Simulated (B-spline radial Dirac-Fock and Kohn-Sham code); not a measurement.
**X-ray lines that fill the 2p1/2 vacancy in Fm⁷⁺**

System: fermium as Fm⁷⁺ in the configuration [Rn] 5f7.

Input of the calculation (task.json; shells as n, l, electrons):

```json
{"items": [{
  "Z": 100,
  "q": 7,
  "cfg": [[1, 0, 2], [2, 0, 2], [2, 1, 6], [3, 0, 2], [3, 1, 6], [3, 2, 10], [4, 0, 2], [4, 1, 6], [4, 2, 10], [4, 3, 14], [5, 0, 2], [5, 1, 6], [5, 2, 10], [5, 3, 7], [6, 0, 2], [6, 1, 6]],
  "A": 257,
  "rrms": 5.8852,
  "do": ["binding", "quiet", "decay"],
  "holes": ["K", "L1", "L2", "L3", "M1", "M2", "M3", "M4", "M5", "N1", "N2", "N3", "N4", "N5", "N6", "N7"]
}]}
```

Launch: `python xray_run.py task.json out`

These are calculated numbers from a radial B-spline solver; the model is independent-particle radiative and Coulomb Auger rates from relativistic LDA hole-state orbitals, with Dirac-Fock energies.

```csv
line,multipole,energy (eV),rate (s⁻¹),share (%)
L2-M1,E1,19423.8,2.09e+14,2.13
L2-M3,E2,21223.5,1.24e+13,0.127
L2-M4,E1,21884.3,7.29e+15,74.6
L2-N1,E1,24680.7,5.89e+13,0.602
L2-N3,E2,25255.4,3.99e+12,0.0408
L2-N4,E1,25568.3,1.76e+15,18.0
L2-N6,E2,26048.7,1.36e+13,0.139
L2-O1,E1,26184.9,1.66e+13,0.169
L2-O4,E1,26493.3,4.01e+14,4.11
L2-P1,E1,26595.1,3.99e+12,0.0408
```

The listed lines hold 99.9 % of the radiative rate. The radiative width is 6.43 eV in the length form and 6.61 eV in the velocity form; the two differ because the transition energies are not eigenvalue differences of the potential that gave the orbitals.
